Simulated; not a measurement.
Gas-phase electronic energies from the program, PBE0-D4/def2-TZVP geometries. CCSD(T)/CBS is the MP2 limit (def2-TZVPP, def2-QZVPP) plus CCSD(T) − MP2 in def2-TZVPP, frozen cores. DFT in def2-TZVPP. Elements past krypton have def2 core potentials. For Cd outer-core shells are correlated without core-valence functions, which leaves a few kJ/mol of doubt a bond. One conformer a species, not always the lowest.

`CO[SiH2]C[SiH3]` + `[OH][Cd][Cl]` → `[SiH3][O][Cd][Cl]` + `CO[SiH2]C`  (ligand exchange at the Si–C bond)

```
             level  ΔE (kJ/mol)  difference from CCSD(T)/CBS
            PBE-D4        -84.1                         15.2
         r2SCAN-D4        -97.7                          1.6
           ωB97X-V       -101.3                         -2.0
           ωB97M-V       -100.1                         -0.8
            B2PLYP       -106.2                         -6.9
               PBE        -86.0                         13.3
            r2SCAN        -98.3                          1.0
     HF/def2-TZVPP       -128.7                        -29.4
    MP2/def2-TZVPP       -103.8                         -4.5
SCS-MP2/def2-TZVPP       -109.0                         -9.7
   CCSD/def2-TZVPP       -106.4                         -7.1
CCSD(T)/def2-TZVPP       -103.1                         -3.8
     HF/def2-QZVPP       -129.0                        -29.7
SCS-MP2/def2-QZVPP       -107.0                         -7.7
      HF/CBS(def2)       -129.1                        -29.8
     MP2/CBS(def2)       -100.0                         -0.7
       CCSD(T)/CBS        -99.3                            0
```

Largest T1 diagnostic among the species: 0.015.

In def2-TZVPP, CCSD(T) changes the Hartree–Fock value by +25.6 kJ/mol (the triples alone add +3.3 kJ/mol) and MP2 changes it by +25.0 kJ/mol. From PBE to PBE0 (25 % exact exchange), in def2-TZVPP and without D4, ΔE moves by −7.4 kJ/mol.

CCSD(T)/CBS has its own doubt, a few kJ/mol and more with outer-core shells, so smaller differences from it don't rank the levels.

Wall times of runs on species here (4 to 15 atoms): PBE-D4/def2-TZVPP single point (4 runs), 1.6 to 2 s each on 2 to 4 threads, plus one NVIDIA H100 GPU for one of the runs; wB97X-V/def2-TZVPP single point (4 runs), 2.5 to 7 s each on 2 to 4 threads, plus one NVIDIA H100 GPU for one of the runs; MP2/def2-QZVPP single point (4 runs), 3.8 to 18 s each on 2 to 4 threads, plus one NVIDIA H100 GPU for one of the runs; PBE0-D4/def2-TZVP vibrational analysis (3 runs), 23 s to 1.8 min each on 2 to 4 threads. They ran on various AMD EPYC and Arm Neoverse processors (where recorded). Some hosts and some GPUs were shared, so the times are rough. The program was a development build.
